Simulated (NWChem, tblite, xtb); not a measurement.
CH6B2O (SMILES BCOB): the dipole moment, rung by rung

The species is CH6B2O (10 atoms), meant as a singlet with charge 0. SMILES: `BCOB`. The shape is that of a GFN2-xTB optimisation. This is one conformer, not always the lowest.

```xyz
10

B    -0.7148   -1.4141    0.0440
C    -0.6105    0.0286   -0.5644
O     0.6854    0.6107   -0.6005
B     1.2923    1.1436    0.4425
H    -1.7583   -1.9367    0.0317
H     0.2227   -1.9409    0.4959
H    -1.2908    0.6859   -0.0009
H    -0.9825    0.0440   -1.5980
H     2.3699    1.5592    0.2388
H     0.7867    1.2198    1.5110
```

Each level gives the dipole moment (D). The values are calculated.

| level | kind | program | value (D) |
| --- | --- | --- | --- |
| GFN2-xTB | semi-empirical | tblite | 2.01 |
| GFN0-xTB | semi-empirical | xtb | 1.68 |
| GFN1-xTB | semi-empirical | xtb | 2.02 |
| IPEA1-xTB | semi-empirical | tblite | 2.64 |
| HF/STO-3G | Hartree–Fock | NWChem | 1.87 |
| HF/3-21G | Hartree–Fock | NWChem | 2.18 |
| SVWN5/6-31G** (spherical functions) | LDA | NWChem | 1.92 |
| SVWN5/6-311+G** | LDA | NWChem | 1.86 |
| B3LYP/6-31G* (spherical functions) | global hybrid | NWChem | 1.86 |
| B3LYP/6-31G* (Cartesian functions) | global hybrid | NWChem | 1.86 |

The values span 1.68 to 2.64 D. Sets without polarisation functions give poor dipoles.

Wall times with 10 atoms in the input: NWChem (6 runs), 1.6 to 26 s each on one thread of Intel Xeon 6975P-C (Granite Rapids). The hosts were shared, so the times are rough.
